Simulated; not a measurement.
Values are calculated unless marked as measured or tabulated.
Ir4+, 73 electrons, occupied as [Kr] 4d10 4f14 5s1 5p6 5d5 6d1 (not the ground configuration).

Code: a radial shooting solver on a logarithmic mesh with Libxc functionals. Model: scalar-relativistic Kohn-Sham, PW91, spin-polarised, spherical densities, finite nucleus; open shells are filled with parallel spins first (spin-orbit coupling, left out, can overturn this in heavy ions); Fermi nuclear charge, rms radius 5.4032 fm.

Energy parts (eV):
| part | energy |
|---|---|
| total | -484843.69 |
| kinetic | 538784.80 |
| electron-nucleus | -1198596.28 |
| Hartree | 184379.95 |
| exchange-correlation | -9412.17 |

Orbitals (lengths in bohr, moments of r in powers of bohr; r(max) is where P^2 peaks):
orbital  occ.  eigenvalue (eV)   r(max)       <r^4>      <r>
1s up       1        -76167.73  0.01082   4.811e-07  0.01744
1s down     1        -76167.55  0.01082   4.811e-07  0.01744
2s up       1        -13375.24  0.06230  0.00007124  0.07362
2s down     1        -13374.68  0.06230  0.00007124  0.07362
2p up       3        -11631.61  0.05137  0.00005699  0.06623
2p down     3        -11631.14  0.05137  0.00005699  0.06623
3s up       1        -3174.170   0.1757    0.002592   0.1905
3s down     1        -3173.893   0.1757    0.002591   0.1905
3p up       3        -2664.072   0.1745    0.002822   0.1913
3p down     3        -2663.773   0.1745    0.002821   0.1913
3d up       5        -2101.562   0.1421    0.002172   0.1733
3d down     5        -2101.131   0.1421    0.002172   0.1733
4s up       1        -724.2841   0.3972     0.05918   0.4233
4s down     1        -723.6427   0.3973     0.05911   0.4233
4p up       3        -556.8928   0.4174     0.07899   0.4505
4p down     3        -556.2488   0.4175     0.07872   0.4503
4d up       5        -351.0457   0.4261      0.1118   0.4783
4d down     5        -350.2628   0.4262      0.1107   0.4777
5s up       1        -157.0567   0.8879       1.564   0.9659
5s down     0        -152.6244   0.8824       1.531   0.9596
4f up       7        -122.1538   0.3948      0.2528   0.5332
4f down     7        -120.9705   0.3945      0.2392   0.5286
5p up       3        -112.6174   0.9935       2.707    1.099
5p down     3        -107.5723   0.9867       2.693    1.095
5d up       5         -60.2843    1.218       8.002    1.409
5d down     0         -55.0991    1.215       8.573    1.426
6d up       1         -23.8536    3.228       238.2    3.418

The highest occupied level is 6d up at -23.854 eV. The configuration is held as typed, so some empty levels lie below it. Spin moment in Bohr magnetons: 7.

Run time: the run behind this took 0.36 s of wall time on one thread (processor not recorded).
